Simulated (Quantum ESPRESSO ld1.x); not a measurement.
Am IV, 92 electrons, occupied as [Rn] 5f6 (the NIST ground configuration).

Method: non-relativistic Kohn-Sham, LDA (Slater exchange, Perdew-Zunger correlation), spin-polarised, spherical densities, point nucleus; open shells are filled with parallel spins first; relativity is left out, which matters for an element this heavy; computed with ld1.x of Quantum ESPRESSO 7.5.

Energy parts (eV):
total: -753434.19
kinetic: 753234.45
electron-nucleus: -1785387.99
Hartree: 290902.20
exchange-correlation: -12182.86

Orbitals (lengths in bohr, moments of r in powers of bohr; <r^-3> diverges for s and p1/2):
\begin{tabular}{lrrr}
orbital & occ. & eigenvalue (eV) & <r^-3> \\ \hline
1s down & 1 & -107347 & - \\
1s up & 1 & -107347 & - \\
2s up & 1 & -18762.3 & - \\
2s down & 1 & -18762.2 & - \\
2p up & 3 & -18177.8 & 31090 \\
2p down & 3 & -18177.7 & 31090 \\
3s up & 1 & -4796.29 & - \\
3s down & 1 & -4795.37 & - \\
3p up & 3 & -4507.39 & 7086 \\
3p down & 3 & -4506.53 & 7087 \\
3d up & 5 & -3965.85 & 1294 \\
3d down & 5 & -3965.20 & 1295 \\
4s up & 1 & -1247.06 & - \\
4s down & 1 & -1246.55 & - \\
4p up & 3 & -1112.19 & 1857 \\
4p down & 3 & -1111.66 & 1857 \\
4d up & 5 & -859.835 & 312.9 \\
4d down & 5 & -859.247 & 313.0 \\
4f up & 7 & -508.779 & 82.01 \\
4f down & 7 & -507.973 & 82.02 \\
5s up & 1 & -292.859 & - \\
5s down & 1 & -289.685 & - \\
5p up & 3 & -239.527 & 457.6 \\
5p down & 3 & -236.229 & 460.9 \\
5d up & 5 & -145.639 & 64.74 \\
5d down & 5 & -142.119 & 65.23 \\
6s up & 1 & -62.4134 & - \\
6s down & 1 & -60.1143 & - \\
6p up & 3 & -47.0321 & 76.97 \\
6p down & 3 & -45.1722 & 72.49 \\
5f up & 6 & -37.9476 & 9.253 \\
5f down & 0 & -34.5688 & 9.068 \\
\end{tabular}

The highest occupied level is 5f up at -37.948 eV. The density falls to 0.001 e/bohr^3 at r = 3.53 bohr.

Run on one thread of a shared host, so times are rough (Intel(R) Xeon(R) Processor @ 2.60GHz): 0.63 s of CPU time, 1.1 s wall, 29 iterations on 2021 mesh points.
